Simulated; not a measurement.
Consider the formal exchange of groups at a C–O bond: `C#COC(=O)OC` + `FC(F)F` → `COC(=O)C(F)(F)F` + `C#CO`.

Isolated molecules relaxed with PBE0-D4/def2-TZVP; ΔE leaves out vibrations. CCSD(T)/CBS adds triple-zeta CCSD(T) − MP2 to the extrapolated MP2 energy (def2 sets, frozen cores). This one scheme is used for every species. Functionals use def2-TZVPP. HSE06 is defined as in plane-wave codes. One conformer a species, not always the lowest.

```tsv
level	ΔE (kJ/mol)	difference from CCSD(T)/CBS
ωB97X-V	20.0	0.9
ωB97M-V	17.7	-1.4
PBE	19.2	0.1
BLYP	22.6	3.5
r2SCANh	20.4	1.3
HSE06	21.6	2.5
BHLYP	26.8	7.7
CCSD(T)/def2-SVP	21.7	2.6
MP2/def2-TZVPP	23.7	4.6
SCS-MP2/def2-TZVPP	24.7	5.6
CCSD(T)/CBS	19.1	0
```

Largest T1 diagnostic among the species: 0.014.

From BLYP to BHLYP (50 % exact exchange), in def2-TZVPP and without D4, ΔE moves by +4.3 kJ/mol. In def2-TZVPP, CCSD(T) changes the Hartree–Fock value by −12.7 kJ/mol (the triples alone add −1.3 kJ/mol) and MP2 changes it by −10.3 kJ/mol.

CCSD(T)/CBS has its own doubt, a few kJ/mol and more with outer-core shells, so smaller differences from it don't rank the levels.

Wall times of runs on species here: PBE0-D4/def2-TZVP vibrational analysis (4 runs), 10 s to 1.9 min each. They ran on 2 to 4 threads of various AMD EPYC, Arm Neoverse and Intel Xeon processors, plus one NVIDIA H100 GPU for one of the runs. Shared hosts and GPUs; development build.
